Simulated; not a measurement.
Coulomb parameter of the 6d shell of neutral lawrencium in the model configuration [Rn] 5f14 6d1 7s1 7p1, as a second difference U = [E(n + 0.25) + E(n - 0.25) - 2 E(n)] / (0.25)^2 with all orbitals relaxed. "Bare": the charge of the atom changes with n. "Screened": the 7s shell takes up the change at fixed total charge, which measures U(6d,6d) + U(7s,7s) - 2 U(6d,7s). Calculated with a radial shooting solver on a logarithmic mesh with Libxc functionals: Dirac Kohn-Sham, LDA (Slater exchange, Perdew-Wang correlation), spin-unpolarised, spherical densities, finite nucleus; open shells are shared between the two j in proportion to 2j + 1; Fermi nuclear charge, rms radius 5.95 fm (estimated from 0.836 A^(1/3) + 0.57 fm). Estimate both.

Answer. U(bare) = 5.791 eV, U(screened by 7s) = 0.117 eV. The step up makes a negative ion, whose loosely bound charge lowers the bare value.

Time and hardware: 5 timed runs behind this took 0.19 to 0.2 s of wall time each (median 0.19 s), on one thread (processor not recorded).
